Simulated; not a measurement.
InMe2(OH) (C₂H₇InO), relaxed as a singlet with RKS PBE-D4/def2-SVP, starting from the GFN2-xTB geometry. Force threshold 0.02 eV/Å.

In the def2 sets In takes a core potential; there is no spin–orbit coupling.

Start:

Cartesian coordinates in Å:
```
In 0.0743 0.1671 0.1294
C 1.9595 0.0571 -1.0490
H 2.1597 -0.9580 -1.3825
H 2.7480 0.4084 -0.3882
H 1.8761 0.7198 -1.9073
C -1.9285 -0.8413 0.2634
H -2.4742 -0.6853 -0.6634
H -2.4796 -0.4082 1.0949
H -1.7903 -1.9064 0.4254
O 0.2853 1.6103 1.4438
H -0.4303 1.8366 2.0335
```

```tsv
step	energy (eV)	largest force component (eV/Å)	SCF passes
1	-9400.5489	1.569	27
2	-9400.6825	0.376	29
3	-9400.6979	0.269	29
4	-9400.7029	0.355	29
5	-9400.7045	0.105	30
6	-9400.7049	0.039	29
7	-9400.7058	0.003	29
```

Force components are those of the run's own axes.

End:

Cartesian coordinates in Å:
```
In 0.072 0.192 0.168
C 1.878 0.036 -1.023
H 2.090 -1.011 -1.311
H 2.720 0.444 -0.432
H 1.757 0.643 -1.943
C -1.860 -0.818 0.228
H -2.378 -0.680 -0.741
H -2.490 -0.410 1.041
H -1.703 -1.902 0.394
O 0.353 1.686 1.533
H -0.440 1.819 2.086
```

By distances, no bond broke or formed. The bond that changes most is In1–O10, from 1.96 to 2.04 Å (atoms count from 1).

No frequencies were taken in this run, so the end may be a saddle point.

Hardware: 4 threads of Arm Neoverse V2 on a shared host. Wall time 7 s.
